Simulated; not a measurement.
The numbers below are computed, except where a source is named.
Problem. Species: No2+. Configuration: [Hg] 5f14 6p5 7s1 (not the ground configuration). Level of theory: Dirac Kohn-Sham, PBE, spin-unpolarised, spherical densities, finite nucleus; open shells fill j = l - 1/2 first; Fermi nuclear charge, rms radius 5.9 fm (estimated from 0.836 A^(1/3) + 0.57 fm) (a radial shooting solver on a logarithmic mesh with Libxc functionals). Some entries of the table are withheld. Estimate them.

orbital,occ.,eigenvalue (eV),<1/r> (bohr^-1),<r^2> (bohr^2)
1s1/2,2,-149487.2,149.4,0.0001930
2s1/2,2,-29094.70,38.79,0.002789
2p1/2,2,-28208.82,38.91,0.001866
2p3/2,4,-21722.70,25.71,0.003019
3s1/2,2,-7587.418,13.91,0.01816
3p1/2,2,-7169.962,13.85,0.01609
3p3/2,4,-5635.713,10.34,0.02209
3d3/2,4,(1),10.24,0.01635
3d5/2,6,(2),9.622,0.01792
4s1/2,2,-2054.338,5.963,0.08252
4p1/2,2,-1857.751,5.863,0.08109
4p3/2,4,-1437.594,4.663,0.1064
4d3/2,4,-1128.027,4.491,0.1031
4d5/2,6,-1054.330,4.271,0.1107
4f5/2,6,-646.3739,4.038,0.09900
4f7/2,8,-625.6607,3.956,0.1025
5s1/2,2,-488.4525,2.716,0.3342
5p1/2,2,-405.9895,2.606,(3)
5p3/2,4,-295.4654,2.142,(4)
5d3/2,4,-174.9847,1.922,0.5585
5d5/2,6,-158.7860,1.832,0.6043
6s1/2,2,-82.7383,(5),1.622
6p1/2,2,-57.8888,1.001,2.004
6p3/2,3,-40.8193,0.8016,2.911
5f5/2,6,-26.3442,(6),1.262
5f7/2,8,-23.9698,(7),1.363
7s1/2,1,-17.8660,0.4128,10.41

Solution. 
(1) 3d3/2 eigenvalue (eV): -4979.670
(2) 3d5/2 eigenvalue (eV): -4689.619
(3) 5p1/2 <r^2> (bohr^2): 0.3542
(4) 5p3/2 <r^2> (bohr^2): 0.4659
(5) 6s1/2 <1/r> (bohr^-1): 1.124
(6) 5f5/2 <1/r> (bohr^-1): 1.315
(7) 5f7/2 <1/r> (bohr^-1): 1.271

Time and hardware: the run behind this took 0.26 s of wall time on one thread (processor not recorded).
